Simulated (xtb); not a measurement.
xtb input (GFN1-xTB):

```bash
xtb mol.xyz --gfn 1 --opt tight --chrg 0 --uhf 0
```
mol.xyz:
```
2

Tl    -0.00000000    -0.00000000    -0.43926089
Cl     0.00000000     0.00000000     2.09294892
```

End of the output:

```
         :::::::::::::::::::::::::::::::::::::::::::::::::::::
         ::                     SUMMARY                     ::
         :::::::::::::::::::::::::::::::::::::::::::::::::::::
         :: total energy              -5.525815932553 Eh    ::
         :: gradient norm              0.000001959323 Eh/a0 ::
         :: HOMO-LUMO gap              5.299534516029 eV    ::
         ::.................................................::
         :: SCC energy                -5.525742181751 Eh    ::
         :: -> electrostatic           0.028951451629 Eh    ::
         :: repulsion energy           0.000335687810 Eh    ::
         :: dispersion energy         -0.000409438612 Eh    ::
         :: halogen bond corr.         0.000000000000 Eh    ::
         :: add. restraining           0.000000000000 Eh    ::
         :: total charge              -0.000000000000 e     ::
         :::::::::::::::::::::::::::::::::::::::::::::::::::::

           -------------------------------------------------
          |                Property Printout                |
           -------------------------------------------------

    * Orbital Energies and Occupations

         #    Occupation            Energy/Eh            Energy/eV
      -------------------------------------------------------------
         1        2.0000           -0.8094946             -22.0275
         2        2.0000           -0.5432261             -14.7819
         3        2.0000           -0.4208680             -11.4524
         4        2.0000           -0.4208680             -11.4524
         5        2.0000           -0.4111841             -11.1889 (HOMO)
         6                         -0.2164298              -5.8894 (LUMO)
         7                         -0.2164298              -5.8894
         8                         -0.0883323              -2.4036
         9                          0.0540123               1.4697
        10                          0.0540123               1.4697
        11                          0.0581325               1.5819
        12                          0.0581325               1.5819
        13                          0.0718598               1.9554
      -------------------------------------------------------------
                  HL-Gap            0.1947543 Eh            5.2995 eV
             Fermi-level           -0.3138070 Eh           -8.5391 eV

  Mulliken/CM5 charges         n(s)   n(p)   n(d)
     1Tl    0.63609  0.64571   1.981  0.382  0.000
     2Cl   -0.63609 -0.64571   1.957  5.679  0.000

Wiberg/Mayer (AO) data.
largest (>0.10) Wiberg bond orders for each atom

 ---------------------------------------------------------------------------
     #   Z sym  total        # sym  WBO       # sym  WBO       # sym  WBO
 ---------------------------------------------------------------------------
     1  81 Tl   0.657 --     2 Cl   0.657
     2  17 Cl   0.657 --     1 Tl   0.657
 ---------------------------------------------------------------------------

Topologies differ in total number of bonds
Writing topology from bond orders to xtbtopo.mol

 dipole moment from electron density (au)
     X       Y       Z
  -0.0000  -0.0000  -3.4323  total (Debye):    8.724

           -------------------------------------------------
          |                Geometry Summary                 |
           -------------------------------------------------

      molecular mass/u    :      239.8363504
   center of mass at/Å    :        0.0000000      -0.0000000      -0.1286247
  moments of inertia/u·Å² :       -0.1026462E-54   0.2223770E+03   0.2223770E+03
rotational constants/cm⁻¹ :       -0.1642304E+57   0.7580655E-01   0.7580655E-01

optimized geometry written to: xtbopt.xyz

           -------------------------------------------------
          | TOTAL ENERGY               -5.525815932553 Eh   |
          | GRADIENT NORM               0.000001959323 Eh/α |
          | HOMO-LUMO GAP               5.299534516029 eV   |
           -------------------------------------------------

------------------------------------------------------------------------
------------------------------------------------------------------------
 total:
Note: The following floating-point exceptions are signalling: IEEE_DENORMAL
normal termination of xtb
 SCF:
 ANC optimizer:
```
